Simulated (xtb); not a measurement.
CNO, charge -1, singlet, from a rough starting geometry (a state made from the parent by changing its charge); GFN2-xTB in xtb 6.7.1.

Input for xtb:
```
$ xtb mol.xyz --gfn 2 --chrg -1 --opt vtight --json

# file mol.xyz
3

N      1.15361730     0.06576725    -0.01396439
C      0.01299564    -0.02632767    -0.01031076
O     -1.21014429    -0.04658061    -0.01333587
```

Q: Predict the main parts of the log of this xtb run.

A: 
```
   ID    Z sym.   atoms
    1    7 N      1
    2    6 C      2
    3    8 O      3

           -------------------------------------------------
          |                Calculation Setup                |
           -------------------------------------------------

           -------------------------------------------------
          |                 G F N 2 - x T B                 |
           -------------------------------------------------

          ...................................................
          :                      SETUP                      :
          :.................................................:
          :  # basis functions                  12          :
          :  # atomic orbitals                  12          :
          :  # shells                            6          :
          :  # electrons                        16          :
          :  max. iterations                   250          :
          :  Hamiltonian                  GFN2-xTB          :
          :  restarted?                      false          :
          :  GBSA solvation                  false          :
          :  PC potential                    false          :
          :  electronic temp.          300.0000000     K    :
          :  accuracy                    1.0000000          :
          :  -> integral cutoff          0.2500000E+02      :
          :  -> integral neglect         0.1000000E-07      :
          :  -> SCF convergence          0.1000000E-05 Eh   :
          :  -> wf. convergence          0.1000000E-03 e    :
          :  Broyden damping             0.4000000          :
          :  net charge                         -1          :
          :  unpaired electrons                  0          :
          ...................................................

 iter      E             dE          RMSdq      gap      omega  full diag
   1     -9.4525651 -0.945257E+01  0.837E+00    7.77       0.0  T
   2     -9.4660552 -0.134901E-01  0.427E+00    7.30       1.0  T
   3     -9.4658178  0.237309E-03  0.127E+00    7.36       1.0  T
   4     -9.4660418 -0.223992E-03  0.379E-01    7.24       1.0  T
   5     -9.4663923 -0.350450E-03  0.801E-02    7.28       1.0  T
   6     -9.4663917  0.555247E-06  0.280E-02    7.28       2.1  T
   7     -9.4663935 -0.180426E-05  0.353E-03    7.28      16.4  T
   8     -9.4663936 -0.265175E-07  0.145E-03    7.28      39.9  T
   9     -9.4663936 -0.180749E-08  0.169E-04    7.28     340.9  T
  10     -9.4663936 -0.132214E-10  0.302E-05    7.28    1911.9  T

   *** convergence criteria satisfied after 10 iterations ***

         :::::::::::::::::::::::::::::::::::::::::::::::::::::
         ::                     SUMMARY                     ::
         :::::::::::::::::::::::::::::::::::::::::::::::::::::
         :: total energy              -9.331295146779 Eh    ::
         :: gradient norm              0.092344511482 Eh/a0 ::
         :: HOMO-LUMO gap              7.280937112813 eV    ::
         ::.................................................::
         :: SCC energy                -9.466393563598 Eh    ::
         :: -> isotropic ES            0.200216039923 Eh    ::
         :: -> anisotropic ES          0.006747671618 Eh    ::
         :: -> anisotropic XC          0.006299053164 Eh    ::
         :: -> dispersion             -0.001021256821 Eh    ::
         :: repulsion energy           0.135098416819 Eh    ::
         :: add. restraining           0.000000000000 Eh    ::
         :: total charge              -1.000000000000 e     ::
         :::::::::::::::::::::::::::::::::::::::::::::::::::::

      -----------------------------------------------------------
     |                   =====================                   |
     |                        A N C O P T                        |
     |                   =====================                   |
     |               Approximate Normal Coordinate               |
[...]
 * total energy  :    -9.3312951 Eh     change       -0.2387424E-11 Eh
 * total energy  :    -9.3327211 Eh     change       -0.1425999E-02 Eh
 * total energy  :    -9.3328042 Eh     change       -0.8302790E-04 Eh
 * total energy  :    -9.3328761 Eh     change       -0.7191579E-04 Eh
 * total energy  :    -9.3329240 Eh     change       -0.4786501E-04 Eh
 * total energy  :    -9.3329368 Eh     change       -0.1286466E-04 Eh
 * total energy  :    -9.3329376 Eh     change       -0.7842453E-06 Eh
 * total energy  :    -9.3329377 Eh     change       -0.7199012E-07 Eh
   *** GEOMETRY OPTIMIZATION CONVERGED AFTER 8 ITERATIONS ***
         :: total energy              -9.332937675799 Eh    ::
[...]
         :: HOMO-LUMO gap              7.028684520195 eV    ::
         ::.................................................::
         :: SCC energy                -9.455157129647 Eh    ::
         :: -> isotropic ES            0.199272182987 Eh    ::
         :: -> anisotropic ES          0.007220536836 Eh    ::
         :: -> anisotropic XC          0.006254271796 Eh    ::
         :: -> dispersion             -0.001020705955 Eh    ::
         :: repulsion energy           0.122219453848 Eh    ::
         :: add. restraining           0.000000000000 Eh    ::
         :: total charge              -1.000000000000 e     ::
         :::::::::::::::::::::::::::::::::::::::::::::::::::::

           -------------------------------------------------
          |                Property Printout                |
           -------------------------------------------------

    * Orbital Energies and Occupations

         #    Occupation            Energy/Eh            Energy/eV
      -------------------------------------------------------------
         1        2.0000           -0.4360959             -11.8668
         2        2.0000           -0.3597017              -9.7880
         3        2.0000           -0.2878547              -7.8329
         4        2.0000           -0.2563140              -6.9747
         5        2.0000           -0.2563140              -6.9747
         6        2.0000           -0.1533780              -4.1736
         7        2.0000           -0.1306132              -3.5542
         8        2.0000           -0.1306131              -3.5542 (HOMO)
         9                          0.1276863               3.4745 (LUMO)
        10                          0.1276863               3.4745
        11                          0.5583215              15.1927
        12                          1.5178735              41.3034
      -------------------------------------------------------------
                  HL-Gap            0.2582994 Eh            7.0287 eV
             Fermi-level           -0.0014634 Eh           -0.0398 eV

     #   Z          covCN         q      C6AA      α(0)
     1   7 N        0.911    -0.634    37.772     8.889
     2   6 C        1.766     0.241    25.629     8.185
     3   8 O        0.856    -0.607    26.288     6.874

 Mol. C6AA /au·bohr⁶  :        265.409119
 Mol. C8AA /au·bohr⁸  :       6226.055330
 Mol. α(0) /au        :         23.948324

Wiberg/Mayer (AO) data.
largest (>0.10) Wiberg bond orders for each atom

 ---------------------------------------------------------------------------
     #   Z sym  total        # sym  WBO       # sym  WBO       # sym  WBO
 ---------------------------------------------------------------------------
     1   7 N    2.784 --     2 C    2.391     3 O    0.393
     2   6 C    3.936 --     1 N    2.391     3 O    1.545
     3   8 O    1.938 --     2 C    1.545     1 N    0.393
 ---------------------------------------------------------------------------

Topologies differ in total number of bonds
Writing topology from bond orders to xtbtopo.mol

molecular dipole:
                 x           y           z       tot (Debye)
 q only:       -0.010       0.003       0.024
   full:       -0.338      -0.013       0.024       0.863
molecular quadrupole (traceless):
                xx          xy          yy          xz          yz          zz
 q only:       -6.260      -0.445       3.120       0.003       0.000       3.140
  q+dip:       -7.335      -0.520       3.656       0.015       0.001       3.679
   full:       -8.569      -0.607       4.270       0.015       0.001       4.298

optimized geometry written to: xtbopt.xyz

           -------------------------------------------------
          | TOTAL ENERGY               -9.332937675799 Eh   |
          | GRADIENT NORM               0.000026667043 Eh/α |
          | HOMO-LUMO GAP               7.028684520195 eV   |
           -------------------------------------------------
```
